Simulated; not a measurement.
Reactions of CH₆ClNSi₂ (`C=N[SiH]([SiH3])Cl`).

Computed with an electronic-structure code on PBE0-D4/def2-TZVP structures; ΔE is electronic, products minus reactants. CCSD(T)/CBS is the MP2 limit (def2-TZVPP, def2-QZVPP) plus CCSD(T) − MP2 in def2-TZVPP, frozen cores. This one scheme is used for every species. Functionals use def2-TZVPP. B3LYP here is the variant with VWN-RPA as its local correlation; programs differ in this. Elements past krypton have def2 core potentials. For In, Mg outer-core shells are correlated without core-valence functions, which leaves a few kJ/mol of doubt a bond. One conformer a species, not always the lowest.

| reaction | B3LYP-D4 (kJ/mol) | B2PLYP (kJ/mol) | PBE-D4 (kJ/mol) | CCSD(T)/CBS(def2) (kJ/mol) |
| --- | --- | --- | --- | --- |
| `C=N[SiH]([SiH3])Cl` + `[OH][In]([SH])[Cl]` → `[SiH3][O][In]([SH])[Cl]` + `C=N[SiH2]Cl` | -95 | -104 | -69 | -102 |
| `C=N[SiH]([SiH3])Cl` + H₂ → `C=N[SiH2]Cl` + SiH₄ | -19 | -29 | -5 | -21 |
| `C=N[SiH]([SiH3])Cl` → `C=N[SiH2]Cl` + `[SiH2]` | 235 | 229 | 253 | 235 |
| `C=N[SiH]([SiH3])Cl` + CH₄ → `C=N[SiH](C)Cl` + SiH₄ | -2 | -8 | 7 | -7 |
| `C=N[SiH]([SiH3])Cl` + `NC(N)=O` → `NC(=O)N[SiH3]` + `C=N[SiH2]Cl` | -48 | -55 | -31 | -54 |
| `C=N[SiH]([SiH3])Cl` + `[CH3][In]([OH])[F]` → `[CH3][In]([F])[O][SiH3]` + `C=N[SiH2]Cl` | -101 | -111 | -75 | -108 |
| `C=N[SiH]([SiH3])Cl` + `[OH][Mg][SH]` → `[SiH3][O][Mg][SH]` + `C=N[SiH2]Cl` | -117 | -127 | -93 | -123 |
| `C=N[SiH]([SiH3])Cl` + NH₃ → `C=N[SiH](N)[SiH3]` + HCl | 59 | 57 | 62 | 58 |
| `C=N[SiH]([SiH3])Cl` + `[OH][Mg][F]` → `[F][Mg][O][SiH3]` + `C=N[SiH2]Cl` | -115 | -126 | -92 | -122 |
| `C=N[SiH]([SiH3])Cl` + CH₄ → `C=N[SiH](C)[SiH3]` + HCl | 120 | 120 | 116 | 117 |

Largest T1 diagnostic: 0.016, for `[CH3][In]([OH])[F]`.

Wall times of runs on species here (2 to 14 atoms): PBE-D4/def2-TZVPP single point (21 runs), 0.1 to 9.1 s each on 2 to 4 threads; MP2/def2-QZVPP single point (13 runs), 3.8 to 60 s each on 2 to 4 threads, plus one NVIDIA H100 GPU for 2 of the runs. They ran on various AMD EPYC and Arm Neoverse processors (where recorded). Some hosts and some GPUs were shared with other jobs. The program was a development build.
